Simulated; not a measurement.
Relaxation of H2Li2 (start arrangement: centred triangle, atoms in the order Li-H-Li-H). Method: CCSD(T)/def2-TZVP, restricted, no frozen orbitals as run.

Input:
```yaml
crystal:
  periodic: [false, false, false]
  atoms:
    - { symbol: Li, position_ang: [0.0, 0.0, 0.0] }
    - { symbol: H, position_ang: [1.9239, 0.0, 0.0] }
    - { symbol: Li, position_ang: [-0.9619, 1.6661, 0.0] }
    - { symbol: H, position_ang: [-0.9619, -1.6661, 0.0] }
basis:
  gaussian: { orbitals: def2-TZVP }
correlation:
  method: ccsd_t
scf:
  omitted_lower_state_checks: [cluster_reference, increment]
magnetization:
  spin_polarized: false
relax:
  f_tol: 0.004
  max_steps: 150
  escape_saddle: false
```

Output:

```
[...]
cycle   9  -3.41625984 eV  change    6.1e-7 eV  update   2.6e-6  0.02 s
perturbative tasks: 0 of 35
perturbative tasks: 32 of 35
perturbative correction -0.01033092 eV, -0.0003796542 hartree
the calculation of the forces begins
relax step   7: F+E_penalty+E_count = -439.68465907 eV  Δ(F+E_penalty+E_count) = -5.624e-1 eV  max|allowed force component| = 8.574e-1 eV/Å  Δτ_max = 0.1951 Å  (30 SCF iters, accepted)
these checks for a lower state are left out or cut short: starts, cluster_reference, orbital_swaps, neighbouring_geometries, increment
integrals: 0.01 GiB planned
436 factors; integrals over basis functions are off by at most 8.9e-4 eV
mean field: 0.05 GiB planned
mean field -436.54919900 eV, -16.0428871597 hartree, gradient 1.5e-6 eV, S^2 0.000000; 0 other end points of the search recorded, 0 dependent functions left out
reference -436.54919900 eV, -16.0428871597 hartree; 4, 4 occupied and 36, 36 virtual orbitals, 436 factors
densities: 0.08 GiB planned
second order -2.86426259 eV of doubles, -0.00000000 eV of singles
coupled cluster: 0.07 GiB planned
cycle   1  -3.31438605 eV  change   -4.5e-1 eV  update   4.0e-2  0.02 s
cycle   2  -3.45358420 eV  change   -1.4e-1 eV  update   1.4e-2  0.01 s
cycle   3  -3.44918653 eV  change    4.4e-3 eV  update   3.4e-3  0.01 s
cycle   4  -3.44941951 eV  change   -2.3e-4 eV  update   1.2e-3  0.01 s
cycle   5  -3.45022289 eV  change   -8.0e-4 eV  update   3.0e-4  0.01 s
cycle   6  -3.45014284 eV  change    8.0e-5 eV  update   8.5e-5  0.01 s
cycle   7  -3.45012395 eV  change    1.9e-5 eV  update   2.4e-5  0.01 s
cycle   8  -3.45013062 eV  change   -6.7e-6 eV  update   5.9e-6  0.01 s
cycle   9  -3.45012946 eV  change    1.2e-6 eV  update   1.1e-6  0.01 s
perturbative tasks: 0 of 35
perturbative tasks: 32 of 35
perturbative correction -0.01019849 eV, -0.0003747878 hartree
the calculation of the forces begins
relax step   8: F+E_penalty+E_count = -440.00952696 eV  Δ(F+E_penalty+E_count) = -3.249e-1 eV  max|allowed force component| = 2.528e-1 eV/Å  Δτ_max = 0.1950 Å  (29 SCF iters, accepted)
these checks for a lower state are left out or cut short: starts, cluster_reference, orbital_swaps, neighbouring_geometries, increment
integrals: 0.01 GiB planned
436 factors; integrals over basis functions are off by at most 8.3e-4 eV
mean field: 0.05 GiB planned
mean field -436.53213092 eV, -16.0422599192 hartree, gradient 3.2e-6 eV, S^2 0.000000; 0 other end points of the search recorded, 0 dependent functions left out
reference -436.53213092 eV, -16.0422599192 hartree; 4, 4 occupied and 36, 36 virtual orbitals, 436 factors
densities: 0.08 GiB planned
second order -2.88526151 eV of doubles, -0.00000000 eV of singles
coupled cluster: 0.07 GiB planned
cycle   1  -3.33878551 eV  change   -4.5e-1 eV  update   3.9e-2  0.02 s
cycle   2  -3.47663027 eV  change   -1.4e-1 eV  update   1.3e-2  0.01 s
cycle   3  -3.47226293 eV  change    4.4e-3 eV  update   3.3e-3  0.01 s
cycle   4  -3.47242278 eV  change   -1.6e-4 eV  update   1.1e-3  0.01 s
cycle   5  -3.47321134 eV  change   -7.9e-4 eV  update   2.9e-4  0.01 s
cycle   6  -3.47314648 eV  change    6.5e-5 eV  update   7.9e-5  0.01 s
cycle   7  -3.47312855 eV  change    1.8e-5 eV  update   2.2e-5  0.01 s
cycle   8  -3.47313423 eV  change   -5.7e-6 eV  update   5.5e-6  0.00 s
cycle   9  -3.47313330 eV  change    9.3e-7 eV  update   9.6e-7  0.01 s
perturbative tasks: 0 of 35
perturbative tasks: 32 of 35
perturbative correction -0.01036472 eV, -0.0003808963 hartree
the calculation of the forces begins
relax step   9: F+E_penalty+E_count = -440.01562894 eV  Δ(F+E_penalty+E_count) = -6.102e-3 eV  max|allowed force component| = 2.043e-1 eV/Å  Δτ_max = 0.0846 Å  (26 SCF iters, accepted)
these checks for a lower state are left out or cut short: starts, cluster_reference, orbital_swaps, neighbouring_geometries, increment
integrals: 0.01 GiB planned
436 factors; integrals over basis functions are off by at most 8.6e-4 eV
mean field: 0.05 GiB planned
mean field evaluation 96: about -436.5509 eV, gradient 2.6e-6 eV
mean field -436.55092071 eV, -16.0429504314 hartree, gradient 2.6e-6 eV, S^2 0.000000; 0 other end points of the search recorded, 0 dependent functions left out
reference -436.55092071 eV, -16.0429504314 hartree; 4, 4 occupied and 36, 36 virtual orbitals, 436 factors
densities: 0.08 GiB planned
second order -2.87688496 eV of doubles, -0.00000000 eV of singles
coupled cluster: 0.07 GiB planned
cycle   1  -3.32903893 eV  change   -4.5e-1 eV  update   3.9e-2  0.01 s
cycle   2  -3.46728552 eV  change   -1.4e-1 eV  update   1.3e-2  0.01 s
cycle   3  -3.46288876 eV  change    4.4e-3 eV  update   3.3e-3  0.01 s
cycle   4  -3.46308568 eV  change   -2.0e-4 eV  update   1.1e-3  0.01 s
cycle   5  -3.46387098 eV  change   -7.9e-4 eV  update   2.9e-4  0.01 s
cycle   6  -3.46380014 eV  change    7.1e-5 eV  update   8.0e-5  0.01 s
cycle   7  -3.46378254 eV  change    1.8e-5 eV  update   2.2e-5  0.01 s
cycle   8  -3.46378842 eV  change   -5.9e-6 eV  update   5.6e-6  0.01 s
cycle   9  -3.46378750 eV  change    9.2e-7 eV  update   9.7e-7  0.01 s
perturbative tasks: 0 of 35
perturbative tasks: 32 of 35
perturbative correction -0.01027952 eV, -0.0003777656 hartree
the calculation of the forces begins
relax step  10: F+E_penalty+E_count = -440.02498774 eV  Δ(F+E_penalty+E_count) = -9.359e-3 eV  max|allowed force component| = 1.603e-2 eV/Å  Δτ_max = 0.0383 Å  (26 SCF iters, accepted)
these checks for a lower state are left out or cut short: starts, cluster_reference, orbital_swaps, neighbouring_geometries, increment
integrals: 0.01 GiB planned
436 factors; integrals over basis functions are off by at most 8.6e-4 eV
mean field: 0.05 GiB planned
mean field -436.55085590 eV, -16.0429480496 hartree, gradient 1.7e-6 eV, S^2 0.000000; 0 other end points of the search recorded, 0 dependent functions left out
reference -436.55085590 eV, -16.0429480496 hartree; 4, 4 occupied and 36, 36 virtual orbitals, 436 factors
densities: 0.08 GiB planned
second order -2.87700401 eV of doubles, -0.00000000 eV of singles
coupled cluster: 0.07 GiB planned
cycle   1  -3.32917322 eV  change   -4.5e-1 eV  update   3.9e-2  0.02 s
cycle   2  -3.46741016 eV  change   -1.4e-1 eV  update   1.3e-2  0.01 s
cycle   3  -3.46300795 eV  change    4.4e-3 eV  update   3.3e-3  0.01 s
cycle   4  -3.46320747 eV  change   -2.0e-4 eV  update   1.1e-3  0.01 s
cycle   5  -3.46399033 eV  change   -7.8e-4 eV  update   2.9e-4  0.01 s
cycle   6  -3.46391963 eV  change    7.1e-5 eV  update   8.0e-5  0.01 s
cycle   7  -3.46390199 eV  change    1.8e-5 eV  update   2.2e-5  0.02 s
cycle   8  -3.46390799 eV  change   -6.0e-6 eV  update   5.6e-6  0.03 s
perturbative tasks: 0 of 35
perturbative tasks: 32 of 35
perturbative correction -0.01028001 eV, -0.0003777833 hartree
the calculation of the forces begins
relax step  11: F+E_penalty+E_count = -440.02504390 eV  Δ(F+E_penalty+E_count) = -5.616e-5 eV  max|allowed force component| = 3.282e-3 eV/Å  Δτ_max = 0.0033 Å  (24 SCF iters, accepted)
these checks for a lower state are left out or cut short: cluster_reference, increment
integrals: 0.01 GiB planned
436 factors; integrals over basis functions are off by at most 8.6e-4 eV
mean field: 0.05 GiB planned
mean field -436.55085590 eV, -16.0429480496 hartree, gradient 1.7e-6 eV, S^2 0.000000; 1 other end points of the search recorded, 0 dependent functions left out
reference -436.55085590 eV, -16.0429480496 hartree; 4, 4 occupied and 36, 36 virtual orbitals, 436 factors
densities: 0.08 GiB planned
second order -2.87700401 eV of doubles, -0.00000000 eV of singles
coupled cluster: 0.07 GiB planned
cycle   1  -3.32917322 eV  change   -4.5e-1 eV  update   3.9e-2  0.02 s
cycle   2  -3.46741016 eV  change   -1.4e-1 eV  update   1.3e-2  0.01 s
cycle   3  -3.46300795 eV  change    4.4e-3 eV  update   3.3e-3  0.02 s
cycle   4  -3.46320747 eV  change   -2.0e-4 eV  update   1.1e-3  0.01 s
cycle   5  -3.46399033 eV  change   -7.8e-4 eV  update   2.9e-4  0.01 s
cycle   6  -3.46391963 eV  change    7.1e-5 eV  update   8.0e-5  0.01 s
cycle   7  -3.46390199 eV  change    1.8e-5 eV  update   2.2e-5  0.02 s
cycle   8  -3.46390798 eV  change   -6.0e-6 eV  update   5.6e-6  0.01 s
perturbative tasks: 0 of 35
perturbative tasks: 32 of 35
perturbative correction -0.01028001 eV, -0.0003777833 hartree
the calculation of the forces begins
Total energy: -440.02504389 eV, -16.1706221031 hartree
Atom 0 at     0.565996    -0.980301     0.000000 Å, force     0.001901    -0.003282    -0.000000 eV/Å
Atom 1 at     1.131538     0.652967    -0.000000 Å, force    -0.002364     0.000753     0.000000 eV/Å
Atom 2 at    -0.566212     0.980761    -0.000000 Å, force    -0.000061     0.000101    -0.000000 eV/Å
Atom 3 at    -1.131222    -0.653427     0.000000 Å, force     0.000525     0.002428    -0.000000 eV/Å
Dipole moment:    -0.000351     0.000607    -0.000000 e Å
Checks for a lower state left out: cluster_reference, increment
```

Vibrations at the relaxed geometry, end of the output:

```
cycle   4  -3.46299184 eV  change   -2.0e-4 eV  update   1.1e-3  0.01 s
cycle   5  -3.46377572 eV  change   -7.8e-4 eV  update   2.9e-4  0.01 s
cycle   6  -3.46370478 eV  change    7.1e-5 eV  update   8.0e-5  0.01 s
cycle   7  -3.46368718 eV  change    1.8e-5 eV  update   2.2e-5  0.01 s
cycle   8  -3.46369309 eV  change   -5.9e-6 eV  update   5.6e-6  0.01 s
perturbative tasks: 0 of 35
perturbative tasks: 32 of 35
perturbative correction -0.01027849 eV, -0.0003777274 hartree
the calculation of the forces begins
Total energy: -440.02504145 eV, -16.1706220136 hartree
Atom 0 at     0.565996    -0.980301     0.000000 Å, force     0.001896    -0.003284    -0.000000 eV/Å
Atom 1 at     1.131538     0.652967     0.000000 Å, force    -0.002363     0.000757     0.000000 eV/Å
Atom 2 at    -0.566212     0.980761     0.000000 Å, force    -0.000059     0.000103    -0.000000 eV/Å
Atom 3 at    -1.131222    -0.653427     0.000000 Å, force     0.000526     0.002425     0.000000 eV/Å
Dipole moment:    -0.000351     0.000607     0.000000 e Å
Vibrations: 536.48 634.29 948.07 1033.84 1101.13 1236.56 cm⁻¹, zero-point energy 0.340360 eV
Checks for a lower state left out: cluster_reference, increment
```

Outcome: the atoms rearrange to a network that is planar, 4 bonds (2 H with 2 neighbours, 2 Li with 2 neighbours); minimum. Bonds are judged by distance (1.2 times the sum of covalent radii, 1.32 for bridging hydrogen, 1.5 where pieces are held stiffly; atoms across a flat four-ring of two O, N, S or halogen bridges, and doubly bridged s-block atoms, are not joined).
